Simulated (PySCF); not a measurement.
**Correlation energy of Ra⁴³⁺ (radium, charge +43)**

Starting occupation: [Kr] 4d9, 4d3/2 with m_j = -1/2, +1/2, +3/2, 4d5/2 with m_j = -5/2, -3/2, -1/2, +1/2, +3/2, +5/2. All numbers are calculated (PySCF 2.14, X2C-1e with screened-nucleus spin-orbit coupling, Gaussian nucleus, in an uncontracted even-tempered set (16 s from 5.5 bohr⁻², ratio 2.8; 14 p from 7.2 bohr⁻², ratio 2.8; 9 d from 7.2 bohr⁻², ratio 2.8; 3 f from 32 bohr⁻², ratio 3)). Frozen: [Ar] 3d10; 17 electrons correlated; the 90 highest virtual spinors left out.

MP2 pair energies summed by pair of shells (mhartree):

```json
{"pair": "4d3/2-4d5/2", "energy": "-78.57", "share (%)": "21.9"}
{"pair": "4d5/2-4d5/2", "energy": "-73.86", "share (%)": "20.6"}
{"pair": "4d5/2-4p3/2", "energy": "-36.63", "share (%)": "10.2"}
{"pair": "4d5/2-4p1/2", "energy": "-31.58", "share (%)": "8.8"}
{"pair": "4d3/2-4p3/2", "energy": "-21.17", "share (%)": "5.9"}
{"pair": "4d5/2-4s1/2", "energy": "-19.06", "share (%)": "5.3"}
{"pair": "4d3/2-4p1/2", "energy": "-18.21", "share (%)": "5.1"}
{"pair": "4d3/2-4d3/2", "energy": "-17.38", "share (%)": "4.9"}
{"pair": "4p1/2-4p3/2", "energy": "-15.14", "share (%)": "4.2"}
{"pair": "4p3/2-4p3/2", "energy": "-13.68", "share (%)": "3.8"}
{"pair": "4p3/2-4s1/2", "energy": "-9.98", "share (%)": "2.8"}
{"pair": "4d3/2-4s1/2", "energy": "-9.64", "share (%)": "2.7"}
{"pair": "4p1/2-4s1/2", "energy": "-5.98", "share (%)": "1.7"}
{"pair": "4p1/2-4p1/2", "energy": "-4.45", "share (%)": "1.2"}
{"pair": "4s1/2-4s1/2", "energy": "-3.05", "share (%)": "0.9"}
```

Total MP2 correlation energy: -358.38 mhartree.

At this charge the one-electron X2C treatment keeps the bare 1/r₁₂, with no two-electron picture change or Breit term. The effect here is smaller than on the frozen 1s shell.
